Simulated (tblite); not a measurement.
Species: C₇H₁₆AlP.
Atom-mapped SMILES: `[CH3:1][C@@H:2]1[CH2:3][P@@+:4]1([AlH3-:5])[CH:6]1[CH2:7][CH2:8][CH2:9]1` (hydrogens: H10, H11, H12 on C1; H13 on C2; H14, H15 on C3; H16, H17, H18 on Al5; H19 on C6; H20, H21 on C7; H22, H23 on C8; H24, H25 on C9)

Computed with GFN2-xTB (tblite), gas phase: L-BFGS steps from a force-field or distance-geometry start until the largest atomic force falls under 0.01 eV/Å.

Step 57: E = -726.9657 eV
```
atom  x, y, z in Å  |  force x, y, z in eV/Å
C1      3.0259   -0.3930    1.1840    0.002   0.022  -0.014
C2      2.0107   -0.5007    0.0730   -0.045  -0.034   0.060
C3      1.7593    0.6853   -0.8190    0.041  -0.004   0.006
P4      0.3675    0.3098    0.3133    0.048  -0.047   0.040
Al5    -0.0961    2.3364    1.6859   -0.026  -0.001  -0.006
C6     -0.8134   -0.6535   -0.7367    0.006   0.006   0.036
C7     -2.0989    0.1406   -1.0423   -0.005   0.025  -0.008
C8     -2.9396   -1.0292   -0.5159    0.008   0.013  -0.006
C9     -1.6643   -1.6837    0.0335   -0.012   0.008   0.008
H10     3.0034    0.6076    1.6119   -0.009   0.012   0.009
H11     2.8203   -1.1083    1.9794   -0.031  -0.001  -0.061
H12     4.0291   -0.5881    0.8047   -0.009   0.017  -0.032
H13     1.9746   -1.4760   -0.4044    0.003   0.002  -0.009
H14     2.3158    1.5881   -0.6028    0.004   0.033   0.029
H15     1.6056    0.5129   -1.8764    0.017   0.004  -0.012
H16    -1.4688    1.8520    2.2795    0.020   0.004  -0.006
H17     1.2076    2.2566    2.5546    0.023  -0.014   0.023
H18    -0.1239    3.4534    0.5844   -0.006  -0.044  -0.055
H19    -0.3182   -1.0652   -1.6190   -0.014   0.018   0.008
H20    -2.1759    1.0302   -0.4133   -0.020   0.029   0.000
H21    -2.2601    0.4262   -2.0787    0.014  -0.011  -0.042
H22    -3.4042   -1.6090   -1.3110   -0.007  -0.005  -0.001
H23    -3.6950   -0.7660    0.2198    0.000  -0.029   0.018
H24    -1.5085   -2.7278   -0.2293    0.016  -0.005  -0.025
H25    -1.5637   -1.5743    1.1125   -0.018   0.002   0.040
```

Step 58: E = -726.9668 eV
```
atom  x, y, z in Å  |  force x, y, z in eV/Å
C1      3.0332   -0.3884    1.1847   -0.005   0.027  -0.021
C2      2.0168   -0.5010    0.0749   -0.062  -0.023   0.066
C3      1.7494    0.6897   -0.8067    0.042  -0.029   0.014
P4      0.3651    0.2894    0.3271    0.073  -0.013   0.048
Al5    -0.0960    2.3325    1.6761   -0.030  -0.005  -0.008
C6     -0.8124   -0.6626   -0.7356    0.007  -0.044   0.060
C7     -2.0910    0.1420   -1.0416   -0.008   0.007   0.010
C8     -2.9424   -1.0193   -0.5129   -0.013  -0.026  -0.003
C9     -1.6710   -1.6936    0.0260   -0.059  -0.019   0.037
H10     3.0077    0.6147    1.6071    0.001   0.001   0.015
H11     2.8287   -1.1004    1.9842   -0.015   0.007  -0.078
H12     4.0364   -0.5826    0.8029   -0.029   0.017  -0.011
H13     1.9875   -1.4747   -0.4061    0.012   0.010  -0.022
H14     2.2974    1.5973   -0.5869   -0.001   0.020   0.031
H15     1.5943    0.5215   -1.8646    0.014   0.012  -0.015
H16    -1.4690    1.8537    2.2751    0.024   0.008  -0.008
H17     1.2096    2.2582    2.5428    0.022  -0.012   0.021
H18    -0.1239    3.4419    0.5658   -0.006  -0.050  -0.051
H19    -0.3115   -1.0727   -1.6145   -0.014   0.015  -0.021
H20    -2.1581    1.0330   -0.4136   -0.027   0.038  -0.004
H21    -2.2510    0.4268   -2.0786    0.016  -0.012  -0.036
H22    -3.4221   -1.5907   -1.3070    0.021   0.012   0.023
H23    -3.6918   -0.7512    0.2289    0.041  -0.025  -0.002
H24    -1.5313   -2.7399   -0.2477    0.024   0.081  -0.022
H25    -1.5654   -1.5996    1.1080   -0.028   0.005  -0.021
```

Step 59: E = -726.9680 eV
```
atom  x, y, z in Å  |  force x, y, z in eV/Å
C1      3.0320   -0.3867    1.1850   -0.009   0.029  -0.024
C2      2.0186   -0.5015    0.0738   -0.040  -0.035   0.052
C3      1.7489    0.6932   -0.8014    0.032  -0.025  -0.007
P4      0.3663    0.2796    0.3291    0.040   0.045   0.073
Al5    -0.0931    2.3242    1.6680   -0.020  -0.002  -0.005
C6     -0.8137   -0.6623   -0.7365    0.029  -0.076   0.078
C7     -2.0908    0.1451   -1.0394    0.003  -0.003   0.018
C8     -2.9413   -1.0164   -0.5120   -0.023  -0.024   0.003
C9     -1.6721   -1.6914    0.0274   -0.071  -0.013   0.030
H10     2.9990    0.6166    1.6062    0.015   0.002   0.026
H11     2.8259   -1.0990    1.9831    0.001  -0.004  -0.063
H12     4.0363   -0.5763    0.8041   -0.028   0.015   0.003
H13     1.9928   -1.4734   -0.4103    0.023   0.000  -0.037
H14     2.2920    1.6027   -0.5758   -0.002   0.005   0.028
H15     1.5957    0.5292   -1.8603    0.012   0.018  -0.015
H16    -1.4650    1.8452    2.2684    0.017   0.014  -0.005
H17     1.2124    2.2535    2.5367    0.015  -0.007   0.018
H18    -0.1191    3.4262    0.5496   -0.008  -0.049  -0.044
H19    -0.3131   -1.0747   -1.6130   -0.007   0.006  -0.065
H20    -2.1537    1.0324   -0.4070   -0.034   0.068   0.000
H21    -2.2536    0.4326   -2.0753    0.023  -0.008  -0.028
H22    -3.4171   -1.5849   -1.3073   -0.010  -0.037  -0.037
H23    -3.6937   -0.7563    0.2276    0.016   0.016   0.032
H24    -1.5379   -2.7385   -0.2411    0.047   0.048  -0.044
H25    -1.5666   -1.5950    1.1083   -0.022   0.016   0.014
```

**Question.** Estimate the geometry and energy of step 60. (The exact step hangs on the optimiser's Hessian estimate; all steps are aligned on step 59, rigid shifts and turns removed.)

**Answer.** E = -726.9695 eV, largest force 0.095 eV/Å
```
atom  x, y, z in Å  |  force x, y, z in eV/Å
C1      3.0357   -0.3833    1.1849   -0.013   0.021  -0.015
C2      2.0208   -0.5024    0.0763   -0.017  -0.014   0.005
C3      1.7448    0.6954   -0.7941    0.012  -0.029   0.003
P4      0.3664    0.2678    0.3381    0.019   0.060   0.053
Al5    -0.0937    2.3211    1.6616    0.001  -0.001  -0.001
C6     -0.8130   -0.6684   -0.7342    0.016  -0.065   0.068
C7     -2.0865    0.1465   -1.0385    0.011  -0.022   0.029
C8     -2.9431   -1.0110   -0.5103   -0.017  -0.029   0.004
C9     -1.6774   -1.6968    0.0245   -0.063  -0.010   0.026
H10     3.0007    0.6206    1.6043    0.019   0.002   0.028
H11     2.8300   -1.0945    1.9834    0.012  -0.013  -0.045
H12     4.0394   -0.5722    0.8027   -0.024   0.017   0.006
H13     2.0015   -1.4724   -0.4120    0.022   0.003  -0.036
H14     2.2822    1.6084   -0.5653   -0.008  -0.020   0.027
H15     1.5897    0.5357   -1.8538    0.013   0.018   0.000
H16    -1.4642    1.8457    2.2654    0.008   0.014  -0.002
H17     1.2141    2.2539    2.5298    0.004  -0.004   0.011
H18    -0.1186    3.4166    0.5365   -0.010  -0.050  -0.042
H19    -0.3106   -1.0792   -1.6107   -0.011   0.009  -0.056
H20    -2.1452    1.0352   -0.4070   -0.031   0.057  -0.010
H21    -2.2481    0.4331   -2.0756    0.029  -0.016  -0.002
H22    -3.4257   -1.5746   -1.3053   -0.005  -0.033  -0.032
H23    -3.6917   -0.7489    0.2327    0.021   0.025   0.027
H24    -1.5503   -2.7433   -0.2520    0.047   0.067  -0.037
H25    -1.5682   -1.6087    1.1064   -0.033   0.014  -0.008
```

The energy changes by -0.0015 eV. The first-order estimate −F·Δx gives -0.0017 eV and the mean of the old and new forces, exact on a quadratic surface, -0.0015 eV. The step makes an angle of 82° with the force vector and moves no atom by more than 0.017 Å.
